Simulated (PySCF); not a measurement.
Point-charge models of cis-Zr(THF)2F4, `[F][Zr]([F])([F])([F])(<-[O]1CCCC1)<-[O]1CCCC1` against its computed dipole.

Coordinates (PBE0-D3(BJ)/def2-SVP, Å) and charges (e) from the PBE0/pcSseg-1 (def2-TZVP on Zr) density (PySCF):

```json
{"atom": "Zr1", "x": "-1.423", "y": "0.021", "z": "-1.141", "Mulliken": "+1.6963", "ESP-fitted": "+1.6621"}
{"atom": "O2", "x": "-1.209", "y": "-0.041", "z": "1.180", "Mulliken": "-0.7079", "ESP-fitted": "-0.3036"}
{"atom": "C3", "x": "-1.334", "y": "-1.259", "z": "1.937", "Mulliken": "+0.0954", "ESP-fitted": "-0.0046"}
{"atom": "C4", "x": "-1.387", "y": "-0.805", "z": "3.381", "Mulliken": "-0.2680", "ESP-fitted": "-0.0909"}
{"atom": "C5", "x": "-2.132", "y": "0.520", "z": "3.262", "Mulliken": "-0.2791", "ESP-fitted": "-0.1642"}
{"atom": "C6", "x": "-1.544", "y": "1.102", "z": "1.991", "Mulliken": "+0.0981", "ESP-fitted": "+0.0491"}
{"atom": "H7", "x": "-0.487", "y": "-1.907", "z": "1.683", "Mulliken": "+0.1553", "ESP-fitted": "+0.0867"}
{"atom": "H8", "x": "-2.263", "y": "-1.768", "z": "1.631", "Mulliken": "+0.1522", "ESP-fitted": "+0.1105"}
{"atom": "H9", "x": "-1.889", "y": "-1.536", "z": "4.030", "Mulliken": "+0.1415", "ESP-fitted": "+0.0627"}
{"atom": "H10", "x": "-0.370", "y": "-0.643", "z": "3.774", "Mulliken": "+0.1302", "ESP-fitted": "+0.0720"}
{"atom": "H11", "x": "-3.212", "y": "0.340", "z": "3.134", "Mulliken": "+0.1455", "ESP-fitted": "+0.0951"}
{"atom": "H12", "x": "-1.997", "y": "1.183", "z": "4.128", "Mulliken": "+0.1391", "ESP-fitted": "+0.0716"}
{"atom": "H13", "x": "-2.233", "y": "1.743", "z": "1.426", "Mulliken": "+0.1707", "ESP-fitted": "+0.0927"}
{"atom": "H14", "x": "-0.618", "y": "1.670", "z": "2.178", "Mulliken": "+0.1319", "ESP-fitted": "+0.0878"}
{"atom": "F15", "x": "-1.494", "y": "0.036", "z": "-3.064", "Mulliken": "-0.4571", "ESP-fitted": "-0.4796"}
{"atom": "O16", "x": "0.883", "y": "0.049", "z": "-1.462", "Mulliken": "-0.7108", "ESP-fitted": "-0.2556"}
{"atom": "C17", "x": "1.641", "y": "1.253", "z": "-1.678", "Mulliken": "+0.0969", "ESP-fitted": "+0.0524"}
{"atom": "C18", "x": "3.037", "y": "0.768", "z": "-2.011", "Mulliken": "-0.2677", "ESP-fitted": "-0.1153"}
{"atom": "C19", "x": "2.744", "y": "-0.520", "z": "-2.772", "Mulliken": "-0.2801", "ESP-fitted": "-0.1275"}
{"atom": "C20", "x": "1.577", "y": "-1.097", "z": "-1.991", "Mulliken": "+0.0997", "ESP-fitted": "+0.0358"}
{"atom": "H21", "x": "1.567", "y": "1.869", "z": "-0.773", "Mulliken": "+0.1560", "ESP-fitted": "+0.0653"}
{"atom": "H22", "x": "1.187", "y": "1.810", "z": "-2.514", "Mulliken": "+0.1506", "ESP-fitted": "+0.0861"}
{"atom": "H23", "x": "3.608", "y": "1.504", "z": "-2.594", "Mulliken": "+0.1415", "ESP-fitted": "+0.0640"}
{"atom": "H24", "x": "3.601", "y": "0.553", "z": "-1.089", "Mulliken": "+0.1309", "ESP-fitted": "+0.0685"}
{"atom": "H25", "x": "2.435", "y": "-0.291", "z": "-3.804", "Mulliken": "+0.1443", "ESP-fitted": "+0.0791"}
{"atom": "H26", "x": "3.598", "y": "-1.211", "z": "-2.819", "Mulliken": "+0.1397", "ESP-fitted": "+0.0653"}
{"atom": "H27", "x": "0.876", "y": "-1.681", "z": "-2.600", "Mulliken": "+0.1692", "ESP-fitted": "+0.0865"}
{"atom": "H28", "x": "1.903", "y": "-1.720", "z": "-1.143", "Mulliken": "+0.1346", "ESP-fitted": "+0.0831"}
{"atom": "F29", "x": "-3.307", "y": "0.016", "z": "-0.745", "Mulliken": "-0.4579", "ESP-fitted": "-0.4733"}
{"atom": "F30", "x": "-0.971", "y": "1.873", "z": "-0.728", "Mulliken": "-0.4959", "ESP-fitted": "-0.5307"}
{"atom": "F31", "x": "-0.946", "y": "-1.841", "z": "-0.813", "Mulliken": "-0.4953", "ESP-fitted": "-0.5312"}
```

Question: Form Σ q r in debye for every column and set it beside the full dipole.

Answer: The full density gives (5.40, -0.05, 4.25) D, 6.87 D in size; dipole vectors point from the negative to the positive end.

| scheme | μx | μy | μz | size (D) | share of the full size (%) | angle to the full dipole (°) |
| --- | --- | --- | --- | --- | --- | --- |
| Mulliken | 5.30 | -0.06 | 4.22 | 6.78 | 99 | 0 |
| ESP-fitted | 5.38 | -0.05 | 4.26 | 6.87 | 100 | 0 |

Question: Which set comes closest?

Answer: Length of the difference vector: ESP-fitted 0.02 D, Mulliken 0.10 D. Closest: ESP-fitted. ESP charges are fitted to the potential around the molecule, whose slowest-falling term is the dipole's. The schemes that divide the density aren't constrained to reproduce the dipole.

Question: With the origin at the mean of the coordinates, (-0.005, 0.000, 0.000) Å, which are the largest single terms, by size, of the Mulliken dipole along the direction of the full one?

Answer: Zr1 -14.83, F15 +6.73, F29 +6.72, F31 +2.92, F30 +2.91 D; all 31 atoms together +6.78 D. The single terms depend on the origin, their sum doesn't.

Question: Give the size of the full dipole in other units.

Answer: 6.87 D = 2.704 au = 1.431 e·Å = 22.93 × 10⁻³⁰ C·m.

Geometry: PBE0-D3(BJ)/def2-SVP; no solvent, vibrations or thermal averaging. Atoms past krypton carry effective core potentials; spin–orbit coupling is left out.

Time and hardware: the PBE0/pcSseg-1 Zr:def2-TZVP NMR shielding run behind this (31 atoms in its input) needed 74 s of wall time on 2 threads of AMD EPYC 9R45, with a peak memory of 3 GiB. The host was shared with other jobs.
